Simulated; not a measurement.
Calculated with an electronic-structure code (gas phase, PBE0-D4/def2-TZVP geometries, no zero-point term in ΔE). CCSD(T)/CBS adds triple-zeta CCSD(T) − MP2 to the extrapolated MP2 energy (def2 sets, frozen cores). For Ga outer-core shells are correlated without core-valence functions, which leaves a few kJ/mol of doubt a bond. Scalar relativity is left out up to krypton. One conformer a species, not always the lowest. Close contacts that the SMILES don't draw, and that count in the energies: Ga···S 2.54 Å in `CS[CH2][GaH2]`; Ga···S 2.62 Å in `S[CH2][GaH2]`.

Consider the substitution at a C–S bond: `CS[CH2][GaH2]` + `[BH2][AlH][OH]` → `[BH2][AlH][O]C` + `S[CH2][GaH2]`.

```csv
species,CCSD(T)/CBS(def2) energy (Eh)
`CS[CH2][GaH2]`,-2402.01708
`[BH2][AlH][OH]`,-344.39123
`[BH2][AlH][O]C`,-383.62766
`S[CH2][GaH2]`,-2362.75499
```

Task: Work out ΔE.

Result: ΔE = (-383.62766) + (-2362.75499) − (-2402.01708) − (-344.39123) = 0.02566 Eh = +67.4 kJ/mol.

Largest T1 diagnostic among the species: 0.013.

Leaving LDA and LC-ωPBE aside and taking each functional with its dispersion term where it has one, the values, not all of them listed here, spread over 9.9 kJ/mol, from CAM-B3LYP-D4 to PBE-QIDH. LDA lies +3.8 kJ/mol from PBE without D4. At CCSD(T), def2-SVP lies −26.1 kJ/mol from the extrapolated value and def2-TZVPP −5.9 kJ/mol. The D4 term adds +4.9 kJ/mol with B3LYP and +2.5 kJ/mol with PBE0; it sums over pairs of atoms, weighted by their polarisabilities, and B3LYP, whose exchange is more repulsive, gets the larger term.

B3LYP here is the variant with VWN-RPA as its local correlation; programs differ in this.

Wall times of runs on species here (7 to 11 atoms): LC-wPBE/def2-TZVPP single point (4 runs), 1.8 to 3.2 s each; CAM-B3LYP-D4/def2-TZVPP single point (4 runs), 2.1 to 3.6 s each; PBE0-D4/def2-TZVP relaxation (4 runs), 9 to 34 s each; PBE0-D4/def2-TZVP vibrational analysis (4 runs), 46 s to 2.2 min each. They ran on 2 to 4 threads of various Arm Neoverse and Intel Xeon processors. The hosts were shared, and the program was a development build.
